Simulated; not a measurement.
Reaction (substitution at a C–O bond): `C[O][W]([F])(=[S])=[S]` + `O[SiH2][SeH]` → `C[Se][SiH2]O` + `[OH][W]([F])(=[S])=[S]`

Program: an electronic-structure code. Geometries: PBE0-D4/def2-TZVP. ΔE: electronic, gas phase. CBS: MP2 limit from def2 TZ/QZ plus the TZ coupled-cluster correction, frozen cores. DFT in def2-TZVPP. B3LYP here is the variant with VWN-RPA as its local correlation; programs differ in this. Elements past krypton have def2 core potentials. For Se, W outer-core shells are correlated without core-valence functions, which leaves a few kJ/mol of doubt a bond. Scalar relativity is left out up to krypton. Each species was taken in one conformer, which may not be the lowest.

```
        level  ΔE (kcal/mol)
     B3LYP-D4           -5.4
MP2/CBS(def2)           -8.0
```

**Question.** What does CCSD(T)/CBS give? (Best estimate.)

**Answer.** Computed: -7.1 kcal/mol. The listed levels differ from it by 1.7, -0.9 kcal/mol.

Largest T1 diagnostic among the species: 0.022, so the coupled-cluster value is less sure than usual.

In def2-TZVPP, CCSD(T) changes the Hartree–Fock value by −2.6 kcal/mol (the triples alone add −0.0 kcal/mol) and MP2 changes it by −3.5 kcal/mol.

CCSD(T)/CBS has its own doubt, a few kJ/mol and more with outer-core shells, so smaller differences from it don't rank the levels.

Wall times of runs on species here (6 to 10 atoms): PBE0-D4/def2-TZVPP single point (4 runs), 2.5 to 3.3 s each; B3LYP-D4/def2-TZVPP single point (4 runs), 3.7 to 4.9 s each; PBE0-D4/def2-TZVP vibrational analysis (3 runs), 90 s to 2.1 min each; CCSD(T)/def2-TZVPP single point (4 runs), 59 s to 5.9 min each. They ran on 2 to 8 threads of Arm Neoverse V1 or Arm Neoverse V2. The hosts were shared, and the program was a development build.
